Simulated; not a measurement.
Reactions of `CB1O[SiH]1[GeH3]`.

Isolated molecules relaxed with PBE0-D4/def2-TZVP; ΔE leaves out vibrations. CBS: MP2 limit from def2 TZ/QZ plus the TZ coupled-cluster correction, frozen cores. This one scheme is used for every species, atoms too. Double bonds are as drawn, so ΔE can hold a change between cis and trans. DFT in def2-TZVPP. No spin–orbit coupling; open shells (•) take unrestricted orbitals. Spin–orbit coupling would lower the free atoms: a little for B, C, O, Si; clearly for Ge. For Ga, Ge outer-core shells are correlated without core-valence functions, so the limit isn't a true one: a few kJ/mol of doubt a bond, and 10 to 20 or more in all where bonds break to atoms. Scalar relativity is left out up to krypton. Each species was taken in one conformer, which may not be the lowest.

| reaction | PBE0-D4 (kcal/mol) | ωB97X-V (kcal/mol) | HF/CBS(def2) (kcal/mol) |
| --- | --- | --- | --- |
| `CB1O[SiH]1[GeH3]` + `[NH2][Ga]([NH2])[F]` → `CB1O[SiH]1N` + `[NH2][Ga]([F])[GeH3]` | -14.8 | -15.2 | -16.1 |
| `CB1O[SiH]1[GeH3]` + `NC#CO` → `NC#C[O][GeH3]` + `CB1O[SiH2]1` | 0.5 | -3.3 | -8.4 |
| `CB1O[SiH]1[GeH3]` + `C/N=C\N` → `C/N=C/NC` + `[GeH3][SiH]1BO1` | 18.3 | 17.2 | 16.0 |
| `CB1O[SiH]1[GeH3]` + `C=C(O)C=N` → `C=C(C=N)OC` + `[GeH3][SiH]1BO1` | 35.0 | 31.7 | 29.1 |
| `CB1O[SiH]1[GeH3]` + H₂ → `[GeH3][SiH]1BO1` + CH₄ | -1.6 | -2.7 | -7.0 |
| `CB1O[SiH]1[GeH3]` → `[GeH3][SiH]1BO1` + `[CH2]` (triplet) | 118.3 | 120.3 | 82.5 |
| `CB1O[SiH]1[GeH3]` + `F[SiH2]F` → `F[SiH](F)[GeH3]` + `CB1O[SiH2]1` | 3.6 | 3.1 | 3.5 |
| `CB1O[SiH]1[GeH3]` + NH₃ → `CB1O[SiH]1N` + GeH₄ | -9.3 | -12.4 | -16.5 |
| `CB1O[SiH]1[GeH3]` → `CB1O[SiH2]1` + `[GeH2]` | 48.6 | 46.3 | 35.8 |
| `CB1O[SiH]1[GeH3]` → B• + C• + Ge• + 7 H• + O• + Si• | 999.0 | 1005.3 | 739.8 |

Task: Give the CCSD(T)/CBS values in the same order. (An estimate is asked.)

Result: The calculation gave: -14.3, -2.4, 18.0, 32.6, -2.3, 118.0, 4.2, -11.0, 45.6, 999.8 kcal/mol.

Largest T1 diagnostic: 0.015, for `[GeH3][SiH]1BO1`.

Wall times of runs on species here (2 to 13 atoms): PBE0-D4/def2-TZVPP single point (20 runs), 0.05 to 4 s each; wB97X-V/def2-TZVPP single point (20 runs), 0.15 to 9.5 s each; PBE0-D4/def2-TZVP relaxation (20 runs), 0.15 to 69 s each; CCSD(T)/def2-TZVPP single point (20 runs), 0.1 s to 6.1 min each; PBE0-D4/def2-TZVP vibrational analysis (17 runs), 0.15 s to 3.8 min each. They ran on 2 to 4 threads of various AMD EPYC, Arm Neoverse and Intel Xeon processors (where recorded). Some hosts were shared, so the times are rough. The program was a development build.
